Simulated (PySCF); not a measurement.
One conformer, averaged over atoms made equivalent by symmetry, fast rotation or ring inversion, gas phase, no relativistic terms. σ from GIAO-PBE0/pcSseg-1; coordinates at the GFN2-xTB level; PySCF 2.14.0 with density-fitted response routines.

Chemical shifts δ = σref − σ; 1H (31.72 ppm), 13C (186.93 ppm) against TMS, all at this level. Shifts are as computed. Against solution values, carbons near 30 ppm lie about +3 ppm off and those near 130 ppm about +5 ppm; carbons on Cl a further +6 ppm. Of 1211 compounds with measured shifts, 218 miss one by over three times the rms of a fit or turn the order of signals round; such compounds aren't used in these exercises. Carbons bonded to Cl come out too deshielded.

**Question.** Order these molecules by the shift of their most shielded carbon, lowest δ first.
A. C#Cc1cnnn1C
B. C=CC[Si](C)(C)O[SiH3]
C. C=Cc1ccnnn1
D. F[C@@]12C=C[C@@H]1C(Cl)=C2

**Answer.** B (1.3 ppm, methyl carbon bonded to Si), A (35.7 ppm, methyl carbon bonded to N), D (67.0 ppm, allylic sp3 CH), C (121.0 ppm, aromatic CH).

**Question.** How many 13C and 1H signals does each give (equivalence by symmetry and fast rotation, but not about amide C–N or C=N bonds)? `C=CC[Si](C)(C)O[SiH3]`, `C=Cc1ccnnn1`, `C#Cc1cnnn1C`, `F[C@@]12C=C[C@@H]1C(Cl)=C2`

**Answer.** C=CC[Si](C)(C)O[SiH3]: 4 C, 6 H; C=Cc1ccnnn1: 5 C, 5 H; C#Cc1cnnn1C: 5 C, 3 H; F[C@@]12C=C[C@@H]1C(Cl)=C2: 6 C, 4 H.

Time and hardware: 4 timed runs behind this (PBE0/pcSseg-1 NMR shielding; inputs of 12 to 22 atoms) needed 16 to 83 s of wall time each, on one thread of Arm Neoverse N1 or Arm Neoverse V2 (where recorded). Some hosts were shared with other jobs, which can slow a run.
